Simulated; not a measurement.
An input meant for CdI2 (charge 0, singlet; atoms displaced at random, 0.03 Å in each coordinate).

```yaml
crystal:
  periodic: [false, false, false]
  atoms:
    - {symbol: h, position_ang: [-0.018117, 0.025106, -0.020396]}
    - {symbol: I, position_ang: [1.874990, -1.819591, -0.002272]}
    - {symbol: I, position_ang: [-1.836647, 1.824285, -0.003457]}
basis:
  gaussian: {orbitals: def2-TZVPP, final_grid: {core_spheres: 8, valence_spheres: 7, degree: 23}}
hamiltonian: {xc: {name: r2SCANh}, dispersion: d3bj}
scf: {omitted_lower_state_checks: [starts]}
```

```sh
$ dft run in.yaml --threads 4 --pin off --events-out ev --progress --plain --max-ram 3916MiB
```

Q: Predict how the program answers.

A: The program refused the input. An element symbol is wrong.
```
Error: YAML parse error: error: line 4 column 16: `h` is not an element symbol (H … Og, case-exact)
 --> <input>:4:16
2 |   periodic: [false, false, false]
3 |   atoms:
4 |     - {symbol: h, position_ang: [-0.018117, 0.025106, -0.020396]}
5 |     - {symbol: I, position_ang: [1.874990, -1.819591, -0.002272]}
6 |     - {symbol: I, position_ang: [-1.836647, 1.824285, -0.003457]}
```

Timing: the run behind this (3 atoms in its input) lasted 0.05 s of wall time on 4 threads of Intel Xeon at 2.6 GHz. The host was shared, so the time is rough. The program was a development build.
